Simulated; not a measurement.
Constitutional and geometric isomers with formula H6OSi3. All species are isolated molecules in the gas phase. One relaxed conformer stands for each flexible species; it need not be the lowest. Strings in code marks are SMILES.

Quantity: electronic energy of isomers of H6OSi3 relative to `O1[SiH2][SiH2][SiH2]1`, in kJ/mol. The restricted reference of `[SiH2]=[SiH]O[SiH3]`, `O[Si](=[SiH2])[SiH3]`, `O/[SiH]=[SiH]/[SiH3]` and `O/[SiH]=[SiH]\[SiH3]` is unstable towards unrestricted orbitals.

A: `O[Si](=[SiH2])[SiH3]` (H–O–Si–Si torsion 29°)
B: `O/[SiH]=[SiH]/[SiH3]` (H–O–Si–Si torsion 22°)
C: `O/[SiH]=[SiH]\[SiH3]` (H–O–Si–Si torsion 156°)
D: `O[SiH]1[SiH2][SiH2]1` (H–O–Si–Si torsion 43°)
E: `[SiH3][Si@@H]1O[SiH2]1`
F: `[SiH2]=[SiH]O[SiH3]` (Si–Si–O–Si torsion 24°)

Rank these by electronic energy of isomers of H6OSi3 relative to `O1[SiH2][SiH2][SiH2]1` (lowest first), as frozen-core CCSD(T)/cc-pVTZ // r2SCAN-D4/def2-TZVP gives it.

F (112.4 kJ/mol), E (115.7 kJ/mol), D (157.1 kJ/mol), B (180.0 kJ/mol), C (187.9 kJ/mol), A (195.2 kJ/mol)
